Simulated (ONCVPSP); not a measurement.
# La (Z = 57) ONCV: all-electron and pseudo phase curves

La, optimised norm-conserving Vanderbilt (ONCV), made with ONCVPSP 4.0.1 (Wu-Cohen, scalar-relativistic). Core [Kr], reference 4d10 5s2 5p6 5d1 6s1 (charge +1). Waves: 5s+6s: rc 2.65 bohr, ncon 4, nbas 7, qcut 5.8 1/bohr, 3 projectors, debl 1.1 Ha; 5p: rc 3.05 bohr, ncon 3, nbas 6, qcut 4.5 1/bohr, 2 projectors, debl 3.1 Ha; 4d+5d: rc 1.25 bohr, ncon 4, nbas 9, qcut 15 1/bohr, 2 projectors; f scattering state at 0.05 Ha: rc 3.30 bohr, ncon 4, nbas 9, qcut 3.8 1/bohr, 2 projectors, debl 1.4 Ha. Local part: polynomial inside 0.90 bohr (lpopt 5, dvloc0 4 Ha). Core correction: Teter function, fcfact 2.5, rcfact 1.1.

In the p channel the program set the typed energies aside and used -1.037, 0.050 Ha. In the f channel the program set the typed energies aside and used -0.376, 1.024 Ha.

The phase is arctan(r·R′/R) of the radial function R(r), unwrapped; energies in Ha, scanned from -6 to 5 Ha. A pole is an energy at which the radial function vanishes at the test radius. The pseudo phase is shifted by a multiple of π to meet the all-electron one at the reference energy, and phase errors are pseudo minus all-electron; the curves can meet again beyond the range given. Levels narrower than the energy grid can be missing from the lists of poles. Where the grid stepped over a known ghost or core level, its pole and its step of π were put in at the level’s energy.

Task: For each channel, where are the poles, and over which energies does the pseudopotential scatter like the atom?

Result:

| channel | radius (bohr) | reference energy (Ha) | poles, all-electron | poles, pseudo | unbroken range about the reference energy with phases within 0.05 rad | phase error 1 Ha above the reference energy (rad) |
| --- | --- | --- | --- | --- | --- | --- |
| s | 2.69 | -0.31 | -1.52, 2.07 | -1.52, 2.07 | below 4.3 | +0.000 |
| p | 3.09 | -1.04 | -0.94, 1.66 | -1.94, -0.94, 1.64, 4.86 | -1.9 to 2.6 | +0.000 |
| d | 1.27 | -0.31 | -3.27 | -3.27 | the whole range | +0.000 |
| f | 3.36 | -0.38 | -0.36, 1.06, 3.31 | -0.36, 1.06, 1.86 | below 1.5 | +0.002 |

Note: ghosts flagged at negative energy: s at -260.7 eV, p at -52.9 eV; GHOST(+) flagged for f at 49.8 eV. A true bound ghost makes a file unfit for plane-wave use.

Phases in the d channel:

```csv
E (Ha),all-electron,pseudo
-5.96,0.949,0.949
-5.40,0.637,0.637
-4.84,-0.245,-0.246
-4.28,-1.131,-1.131
-3.72,-1.449,-1.449
-3.16,-1.593,-1.593
-2.60,-1.683,-1.683
-2.04,-1.753,-1.753
-1.48,-1.817,-1.817
-0.92,-1.885,-1.885
-0.36,-1.965,-1.965
0.20,-2.070,-2.070
0.76,-2.222,-2.222
1.32,-2.458,-2.458
1.88,-2.833,-2.833
2.44,-3.329,-3.329
3.00,-3.768,-3.768
3.56,-4.056,-4.055
4.12,-4.233,-4.232
4.68,-4.348,-4.348
```

The ONCVPSP run behind this needed 7.4 s (wall time) on one thread (processor not recorded).
